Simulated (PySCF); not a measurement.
In(H)3(OMe2) (C2H9InO), SMILES COC.[InH3] (of its parts, which are bonded in the computed structure), neutral, multiplicity 1.

The structure is a stationary point at B3LYP-D3(BJ)/def2-SVP. The structure was generated by enumeration; whether it is a known compound was not checked. The def2 effective core potentials stand for the cores of In; spin–orbit coupling is left out.

Method: PySCF with CAM-B3LYP/def2-TZVP.

Symmetry labels are those of the subgroup Cs that the program uses (full group Cs).

Computed valence orbital energies around the gap with their symmetry:
| orbital | symmetry | energy (eV) |
|---|---|---|
| HOMO−7 | A' | -15.76 |
| HOMO−6 | A" | -13.42 |
| HOMO−5 | A" | -12.95 |
| HOMO−4 | A' | -12.93 |
| HOMO−3 | A' | -11.55 |
| HOMO−2 | A' | -10.22 |
| HOMO−1 | A" | -8.86 |
| HOMO | A' | -8.75 |
| LUMO | A' | 0.38 |
| LUMO+1 | A' | 1.77 |
| LUMO+2 | A" | 1.89 |
| LUMO+3 | A' | 2.08 |
